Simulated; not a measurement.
`[NH2][Sn]([F])([Cl])[Cl]` + `N#[C][Ga]([Cl])[Cl]` → `N#[C][Sn]([F])([Cl])[Cl]` + `[NH2][Ga]([Cl])[Cl]` at 298.15 K and 1 bar (redistribution).

Isolated molecules relaxed with PBE0-D4/def2-TZVP; ΔE leaves out vibrations. CBS: MP2 limit from def2 TZ/QZ plus the TZ coupled-cluster correction, frozen cores. Elements past krypton have def2 core potentials. For Ga, Sn outer-core shells are correlated without core-valence functions, which leaves a few kJ/mol of doubt a bond. Scalar relativity is left out up to krypton. Each species was taken in one conformer, which may not be the lowest.

```tsv
species	CCSD(T)/CBS energy (Eh)	H − E (kJ/mol)	S (J/(mol·K))
`[NH2][Sn]([F])([Cl])[Cl]`	-1289.42050	101.8	391.3
`N#[C][Ga]([Cl])[Cl]`	-2936.34762	47.5	350.9
`N#[C][Sn]([F])([Cl])[Cl]`	-1326.22933	56.4	394.3
`[NH2][Ga]([Cl])[Cl]`	-2899.54184	92.8	349.5
```

H − E and S are ideal-gas, rigid-rotor, harmonic terms from PBE0-D4/def2-TZVP, for one conformer and one mirror image of each species. 1 Eh = 2625.50 kJ/mol, R = 8.31446 J/(mol·K).

Problem. By hand: ΔE, ΔH, ΔS and ΔG.

Solution. ΔE = (-1326.22933) + (-2899.54184) − (-1289.42050) − (-2936.34762) = -0.00305 Eh = -8.0 kJ/mol. Δ(H − E) = 56.4 + 92.8 − 101.8 − 47.5 = -0.1, so ΔH = -8.1 kJ/mol. ΔS = 394.3 + 349.5 − 391.3 − 350.9 = 1.6 J/(mol·K). ΔG = -8.1 − 298.15 × (1.6)/1000 = -8.6 kJ/mol.

Problem. By hand: the equilibrium constant, and the temperature at which ΔG would vanish if ΔH and ΔS stayed fixed.

Solution. log₁₀ K = −ΔG/(RT ln 10) = 1.5. ΔH and −TΔS have one sign here, so there is no such temperature.

The number of gas molecules stays the same, so ΔS is small and ΔH decides. A doubt of 5 kJ/mol in ΔE shifts log₁₀ K by 0.9 here. Other conformers and mirror images would add mixing entropy, several J/(mol·K) or more a flexible species. Modes under 60 cm⁻¹, often nearly free rotors, make the harmonic entropy too high. These are equilibria of isolated gas molecules and say nothing of rates. Largest T1 diagnostic: 0.013 (customary marks: 0.02 for closed shells, 0.045 for open ones).

ΔS is within the doubt of such terms, so its sign, and with it that verdict, could turn.

Wall times of runs on species here (5 to 7 atoms): PBE0-D4/def2-TZVP relaxation (4 runs), 19 s to 2.3 min each; PBE0-D4/def2-TZVP vibrational analysis (4 runs), 77 s to 2.2 min each. They ran on 2 to 4 threads of Arm Neoverse V1 or Arm Neoverse V2 (where recorded). Some hosts were shared, so the times are rough. The program was a development build.
